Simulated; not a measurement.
Input (B3LYP/def2-TZVPD):

Input:
```yaml
crystal:
  periodic: [false, false, false]
  atoms:
    - {symbol: Sb, position_ang: [0.03284022, 0.01666518, 1.10466504]}
    - {symbol: I, position_ang: [0.95642202, -1.83978264, -0.53275833]}
    - {symbol: I, position_ang: [-0.98802298, 1.82374634, -0.53022124]}
basis:
  gaussian:
    orbitals: def2-TZVPD
hamiltonian:
  xc: {name: B3LYP}
total_charge: 1
output: {forces: true}
```

Output:

```
Functional definition: B3LYP
integrals: 0.11 GiB planned
1369 factors; their error is unknown
mean field: 0.96 GiB planned
mean field evaluation 1: about -22738.9607 eV, gradient 2.6e1 eV
mean field evaluation 2: about -22730.6217 eV, gradient 5.7e1 eV
mean field evaluation 4: about -22741.0085 eV, gradient 2.8e0 eV
mean field evaluation 8: about -22741.0264 eV, gradient 5.1e-2 eV
mean field evaluation 16: about -22741.5350 eV, gradient 5.2e-4 eV
mean field -22741.53503545 eV, -835.7359977866 hartree, gradient 2.6e-5 eV, S^2 0.000000; 0 other end points of the search recorded, 0 dependent functions left out
the calculation of the forces begins
reference -22741.53525688 eV, -835.7360059239 hartree; 36, 36 occupied and 138, 138 virtual orbitals, 1369 factors
Total energy: -22741.53525688 eV, -835.7360059239 hartree
Atom 0 at     0.032840     0.016665     1.104665 Å, force     0.000245     0.000124     0.008246 eV/Å
Atom 1 at     0.956422    -1.839783    -0.532758 Å, force     0.024878    -0.047167    -0.004156 eV/Å
Atom 2 at    -0.988023     1.823746    -0.530221 Å, force    -0.025124     0.047042    -0.004090 eV/Å
Dipole moment:     0.012091     0.006136     0.406722 e Å
```
